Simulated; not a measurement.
Exchange energies: the exact (Fock) value of the Kohn-Sham orbitals and density-functional approximations, as 100 (|E| - |E exact|)/|E exact|, negative where the magnitude is too small. Species: Ho57+ [Ne]; In2+ [Kr] 4d10 5s1; Ni5+ [Ar] 3d5; Og [Rn] 5f14 6d10 7s2 7p6. Method: non-relativistic Kohn-Sham, LDA (Slater exchange, Perdew-Wang correlation), spin-polarised, spherical densities, point nucleus; computed with a radial shooting solver on a logarithmic mesh with Libxc functionals. Every spin shell is full or empty, so the densities are truly spherical. Functionals are evaluated on that one density, not self-consistently.

functional          Ho57+      In2+      Ni5+        Og
exact (hartree)  -111.871  -153.276  -59.5048  -645.651
LDA                 -8.09     -4.89     -6.45     -3.22
PBE                 -1.06     -0.42     -0.52     -0.35
PW86                -0.23     -0.18     +0.13     -0.54
OPTX                +0.02     +1.23     +0.57     +2.29
AM05                -6.99     -4.55     -5.78     -3.08
G96                 -0.10     +0.35     +0.23     +0.45
APBE                -0.01     +0.32     +0.42     +0.14
TPSS                -0.22     -0.27     -0.01     -0.54
revTPSS             -0.97     -0.91     -0.73     -0.90
MS2                 -0.38     -0.58     -0.29     -0.71
Tao-Mo              -0.76     -0.80     -0.53     -0.84
MVS                 -0.32     +0.08     -0.07     -0.03

Time and hardware: 4 timed runs behind this needed 0.13 to 0.52 s of wall time each, on one thread (processor not recorded).
